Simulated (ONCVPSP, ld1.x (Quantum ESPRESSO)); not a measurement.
# Pseudopotentials across the periodic table

Generated with ld1.x 7.5 (TM, RRKJ, ultrasoft, PAW), atompaw 4.2 or ONCVPSP 4.0.1. The cutoff is in Ry: for ld1.x and atompaw files where the sum of valence levels is converged to 10 mRy in a Bessel basis, for ONCV files where the hardest occupied wave has 1 mHa per electron of residual kinetic energy. The error is the largest all-electron minus pseudo excitation energy over each file’s own four to seven test configurations (ionisations up to +4, promotions, holes and added fractions of an electron), all of which were solved. The labels leave out finer settings (local radius, basis sizes, second energies), which also bear on the numbers. Spin-polarised tests are not counted. The rows are a selection from randomly drawn settings: files with unsolved tests, undetermined cutoffs or missed reference levels are left out.

| element | potential | cutoff (Ry) | largest error (meV) | bound ghosts |
| --- | --- | --- | --- | --- |
| F | ONCV, PBE, scalar-relativistic, rc 0.90/1.62 (sp), local s, core correction yes, reference 2s1 2p6, qcut 7.6/12, projectors 0/1 | 375 | +531 | none |
| Ne | ONCV, PBE, scalar-relativistic, rc 0.70/0.85/0.75 (spd), local smoothed, core correction yes, reference 2s2 2p6, qcut 10.2/15.7/12.5, projectors 2/2/2 | 355 | +81 | none |
| Mn | ONCV, PBE, scalar-relativistic, rc 2.20/2.30/1.95 (spd), local smoothed, core correction yes, reference 3d5 4s1.75, qcut 2.7/3.7/7.8, projectors 1/2/1 | 48 | -88 | none |
| Ga | ONCV, PBE, scalar-relativistic, rc 1.55/1.65/0.95 (spd), local smoothed, core correction yes, reference 3d10 4s1, qcut 4.3/3.9/16.6, projectors 2/2/3 | 231 | +71 | none |
| Br | ONCV, LDA (Perdew-Wang 92), scalar-relativistic, rc 0.85/0.80/0.70 (spd), local smoothed, core correction yes, reference 3s2 3p6 3d10 4s2 4p5, qcut 15.4/21.6/20.4, projectors 2/2/2 | 354 | -3.5 | none |
| Fr | TM, PBE, scalar-relativistic, rc 3.55/3.95/4.20 (spd), local smoothed, core correction yes, reference 6d0 7s0.5 7p0 | 6 | -4.4 | none |

Question: Fill in the row for Ga: ONCV, PBE, scalar-relativistic, rc 1.25/1.05/0.70 (spd), local smoothed, core correction yes, reference 3s2 3p6 3d10 4s2 4p0.5, qcut 9.9/11.3/15.5, projectors 2/2/2.

Answer: cutoff 796 Ry, largest error -1.9 meV, bound ghosts: none.

Question: Fill in the row for Os: ONCV, LDA (Perdew-Zunger), scalar-relativistic, rc 1.55/1.35/2.15 (spd), local smoothed, core correction no, reference 5s2 5p6 5d6, qcut 9.1/6.3/7.8, projectors 2/2/1.

Answer: cutoff 128 Ry, largest error +12 meV, bound ghosts: none.

Question: Fill in the row for O: ONCV, PBE, non-relativistic, rc 0.70/2.15 (sp), local smoothed, core correction yes, reference 2s2 2p4, qcut 12.4/7.2, projectors 2/2.

Answer: cutoff 85 Ry, largest error +3129 meV, bound ghosts: none.

Run times: 9 timed runs behind this took 1 to 4.2 s of wall time each (median 3.2 s), on one thread (processor not recorded).
